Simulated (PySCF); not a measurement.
**Ionisation energy of Lr(60+) by level of theory**

Lr(60+) [Kr] 4d7 (4F) → Lr(61+) [Kr] 4d6 (5D), as a difference of total energies. Calculation: PySCF 2.14, in an even-tempered Gaussian basis (18 s from 9.2 bohr⁻², ratio 2.5; 14 p from 12 bohr⁻², ratio 2.5; 8 d from 12 bohr⁻², ratio 2.5; 4 f from 55 bohr⁻², ratio 2.7; 3 g from 82 bohr⁻², ratio 2.7); the spin-free X2C one-electron Hamiltonian (Gaussian nucleus). Correlated levels: outer shells: [Ar] 3d10 frozen; virtual orbitals above 40 to 60 times the deepest correlated orbital energy dropped. The calculations carry no spin-orbit coupling.

```
                method  ionisation energy (eV)
                   UHF                  4031.8
                   LDA                  4033.7
                   PBE                  4034.1
                  PBE0                  4034.1
                r2SCAN                  4033.9
    MP2 (outer shells)                  4032.1
SCS-MP2 (outer shells)                  4032.2
```

Spin-orbit coupling is strong in these open shells (close to jj coupling). The scalar numbers leave it out and a first-order estimate fails, so it can dominate the gap to the real levels.

Breit and QED terms and the two-electron picture change are absent.

For comparison: 3996 ± 10 eV (theoretical estimate listed by NIST; NIST Atomic Spectra Database, ionization energies).
